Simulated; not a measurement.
Species: the neodymium ion Nd2+. Configuration: [Xe] 4f4. Method: scalar-relativistic Kohn-Sham, BP86, spin-polarised, spherical densities, point nucleus; open shells are filled with parallel spins first (spin-orbit coupling, left out, can overturn this in heavy ions); computed with a radial shooting solver on a logarithmic mesh with Libxc functionals.

Unscreened Slater integrals over Kohn-Sham orbitals (cm^-1). They are taken over the spin-up orbitals. Empty in this configuration: 5d.

| integral | value |
|---|---|
| F0(4f,4f) | 194060 |
| F2(4f,4f) | 88672 |
| F4(4f,4f) | 54951 |
| F6(4f,4f) | 39343 |
| F0(4f,5p) | 135080 |
| F2(4f,5p) | 50381 |
| G2(4f,5p) | 30332 |
| G4(4f,5p) | 22599 |
| F0(4f,5s) | 150880 |
| G3(4f,5s) | 33311 |
| F0(4f,4d) | 228020 |
| F2(4f,4d) | 105520 |
| F4(4f,4d) | 66557 |
| G1(4f,4d) | 124070 |
| G3(4f,4d) | 76986 |
| G5(4f,4d) | 54181 |
| F0(4f,5d) | 98299 |
| F2(4f,5d) | 27391 |
| F4(4f,5d) | 14140 |
| G1(4f,5d) | 16551 |
| G3(4f,5d) | 12297 |
| G5(4f,5d) | 9111.9 |
| F0(5p,5p) | 115960 |
| F2(5p,5p) | 62508 |
| F0(5p,5s) | 124090 |
| G1(5p,5s) | 82905 |
| F0(5p,4d) | 145260 |
| F2(5p,4d) | 40634 |
| G1(5p,4d) | 11426 |
| G3(5p,4d) | 11082 |
| F0(5p,5d) | 91121 |
| F2(5p,5d) | 43278 |
| G1(5p,5d) | 49828 |
| G3(5p,5d) | 30727 |
| F0(5s,5s) | 134730 |
| F0(5s,4d) | 165030 |
| G2(5s,4d) | 17883 |
| F0(5s,5d) | 94451 |
| G2(5s,5d) | 30681 |
| F0(4d,4d) | 279420 |
| F2(4d,4d) | 142100 |
| F4(4d,4d) | 94984 |
| F0(4d,5d) | 102340 |
| F2(4d,5d) | 18616 |
| F4(4d,5d) | 7513.3 |
| G0(4d,5d) | 3912.6 |
| G2(4d,5d) | 4657.0 |
| G4(4d,5d) | 3823.3 |
| F0(5d,5d) | 78154 |
| F2(5d,5d) | 40804 |
| F4(5d,5d) | 26925 |

Derived for the open shells (J is the average intra-shell exchange parameter used in DFT+U). 4f: F4/F2 = 0.620, F6/F2 = 0.444, J = (286 F2 + 195 F4 + 250 F6)/6435 = 7135 cm^-1.

Cost: the run behind this took 0.39 s (wall time) on one thread (processor not recorded).
